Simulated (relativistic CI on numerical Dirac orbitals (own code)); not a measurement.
**Db10+: q coefficients and field-shift factors**

Method of calculation: Dirac-Coulomb-Breit CI, separate exchange-only KLI orbitals for each configuration, derivatives by finite differences, unscaled Slater integrals, QED left out (own radial code, finite nucleus).

CI space (outside the closed core [Xe] 4f14 5d10): 5f9 6s2 6p6, 5f11 6s 6p5, 5f11 6p6, 5f9 6p6 7s2. Levels of other configurations are missing.

With x = (α/α₀)² − 1 an excitation energy changes as ω = ω₀ + qx; K = 2q/ω₀ is the relative enhancement. Terms are leading LS components, so labels can repeat. The field-shift factor is F = δν/δ⟨r²⟩ for the transition from the lowest level.

Lowest level 5f9 6s2 6p6 6H°_15/2.

```tsv
Level	ω₀ (cm⁻¹)	q (cm⁻¹)	K	F (GHz/fm²)
5f9 6s2 6p6 4F°_9/2	12454.4	-2642	-0.424	1.19
5f9 6s2 6p6 4G°_11/2	14239.9	1476	0.207	2.86
5f9 6s2 6p6 6H°_13/2	21430.7	23190	2.16	11.4
5f9 6s2 6p6 4D°_3/2	22587.2	-4206	-0.372	2.33
5f9 6s2 6p6 6F°_11/2	28956.0	24020	1.66	12.9
5f9 6s2 6p6 6F°_7/2	31367.0	15680	1	10.5
5f9 6s2 6p6 6H°_15/2	31466.5	13670	0.869	9.88
5f9 6s2 6p6 6H°_9/2	31626.7	23970	1.52	13.4
5f9 6s2 6p6 4G°_5/2	32593.7	5465	0.335	7.28
5f9 6s2 6p6 4G°_7/2	32916.3	17990	1.09	11.6
5f9 6s2 6p6 4D°_1/2	38523.5	21500	1.12	13.7
5f9 6s2 6p6 6F°_5/2	38771.0	24050	1.24	14.6
5f9 6s2 6p6 4K°_17/2	41126.0	16550	0.805	12.4
```

At this charge energies of transitions that change n are usually good to better than 1 %, and those within a shell (Δn = 0) to a few per cent. Terms inside the open d or f shell come out 10 to 20 % too wide with unscaled integrals. Levels and lines within the n = 5 or 6 shells can be off by up to 10 % or somewhat more, and those that change n by about 2 %, since core polarisation is missing.
